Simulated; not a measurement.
`BrC[SiH2]Br` + `BO` → `BO[SiH2]Br` + `CBr`  (ligand exchange at the Si–C bond)

Gas-phase electronic energies from the program, PBE0-D4/def2-TZVP geometries. CCSD(T)/CBS adds triple-zeta CCSD(T) − MP2 to the extrapolated MP2 energy (def2 sets, frozen cores). This one scheme is used for every species. Functionals use def2-TZVPP. For Br outer-core shells are correlated without core-valence functions, which leaves a few kJ/mol of doubt a bond. Scalar relativity is left out up to krypton. One conformer a species, not always the lowest.

```tsv
level	ΔE (kJ/mol)
r2SCAN-D4	-86.1
PBE0-D4	-79.1
HF/def2-TZVPP	-111.5
HF/CBS(def2)	-113.7
```

(1) What does CCSD(T)/CBS give? (Best estimate.)

Largest T1 diagnostic among the species: 0.014.

Results:

(1) The calculation gave: -86.0 kJ/mol. The listed levels differ from it by -0.1, 6.9, -25.5, -27.7 kJ/mol.

The D4 term adds +3.4 kJ/mol with B3LYP and +1.8 kJ/mol with PBE0; it sums over pairs of atoms, weighted by their polarisabilities, and B3LYP, whose exchange is more repulsive, gets the larger term. From PBE to PBE0 (25 % exact exchange), in def2-TZVPP and without D4, ΔE moves by −5.4 kJ/mol.

B3LYP here is the variant with VWN-RPA as its local correlation; programs differ in this.

CCSD(T)/CBS has its own doubt, a few kJ/mol and more with outer-core shells, so smaller differences from it don't rank the levels.

Wall times of runs on species here (5 to 8 atoms): PBE0-D4/def2-TZVPP single point (4 runs), 0.65 to 4 s each; CCSD(T)/def2-TZVPP single point (4 runs), 2.5 s to 3.4 min each. They ran on 2 to 4 threads of Arm Neoverse V1 or Arm Neoverse V2 (where recorded). Some hosts were shared with other jobs. The program was a development build.
